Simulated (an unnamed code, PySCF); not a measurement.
ClF2GaH3N, neutral, multiplicity 1. Atoms are numbered in the order given.

```xyz
8

Ga     0.1969     0.1916     0.0000
F      0.7692     0.9360     1.4865
F      0.7692     0.9360    -1.4865
Cl    -0.1126    -1.9357     0.0000
N     -1.7073     0.9686     0.0000
H     -2.4187     0.2364     0.0000
H     -1.8332     1.5508    -0.8300
H     -1.8332     1.5508     0.8300
```

Coordinates come from a PBE0-D3(BJ)/def2-SVP optimisation. The structure was generated by enumeration; whether it is a known compound was not checked.

Vertical ionisation energy (IE) and electron affinity (EA) in eV. Rows of orbital energies are one-electron estimates. Where ΔSCF, EOM or ADC give a negative EA the extra electron is unbound and the value depends on the basis.

```tsv
level	IE	EA
−ε(HOMO), −ε(LUMO), B3LYP/def2-TZVP (PySCF)	8.63	1.10
−ε(HOMO), −ε(LUMO), PBE/def2-TZVP (PySCF)	7.43	1.60
ΔSCF, CAM-B3LYP/def2-SVPD (unnamed code), final states of multiplicity 2 and 2	11.80	-0.23
ΔSCF, PBE/def2-SVPD (unnamed code), final states of multiplicity 2 and 2	11.11	0.00
```

Task: What vertical singlet–triplet gap does ΔSCF give with CAM-B3LYP/def2-SVPD (unnamed code) and with PBE/def2-SVPD (unnamed code)? (The exact figures need the calculation; the answer reports its results.)

Result: 7.15 and 6.34 eV (triplet above singlet where positive).
